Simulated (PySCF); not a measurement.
## Electron correlation in Md(76+) (mendelevium, charge +76)

Starting occupation: [Ar] 3d7, 3d3/2 with m_j = -3/2, -1/2, +1/2, +3/2, 3d5/2 with m_j = +1/2, +3/2, +5/2. All numbers are calculated (PySCF 2.14, X2C-1e with screened-nucleus spin-orbit coupling, Gaussian nucleus, in an even-tempered Gaussian basis (15 s from 30 bohr⁻², ratio 2.8; 13 p from 39 bohr⁻², ratio 2.8; 8 d from 39 bohr⁻², ratio 2.8; 3 f from 130 bohr⁻², ratio 3)). Frozen: [Ne]; 15 electrons correlated; the 70 highest virtual spinors left out.

MP2 pair energies summed by pair of shells (mhartree):

```csv
pair,energy,share (%)
3d3/2-3d5/2,-92.83,17.1
3d3/2-3p3/2,-85.79,15.8
3d5/2-3p3/2,-81.93,15.1
3d3/2-3d3/2,-58.24,10.7
3p3/2-3p3/2,-42.28,7.8
3p1/2-3p3/2,-30.82,5.7
3p3/2-3s1/2,-25.06,4.6
3d3/2-3p1/2,-24.38,4.5
3d3/2-3s1/2,-23.18,4.3
3d5/2-3d5/2,-19.91,3.7
3d5/2-3p1/2,-18.10,3.3
3d5/2-3s1/2,-15.87,2.9
3p1/2-3s1/2,-12.80,2.4
3p1/2-3p1/2,-7.31,1.3
3s1/2-3s1/2,-5.48,1.0
```

Total MP2 correlation energy: -544.00 mhartree.

At this charge the one-electron X2C treatment keeps the bare 1/r₁₂, with no two-electron picture change or Breit term. The effect here is smaller than on the frozen 1s shell.

Cost: the PySCF run behind this took 0.7 s of wall time on one thread of Intel Xeon Platinum 8375C. The host was shared, so the time is rough. Work shared with other runs, such as the integrals, isn't counted.
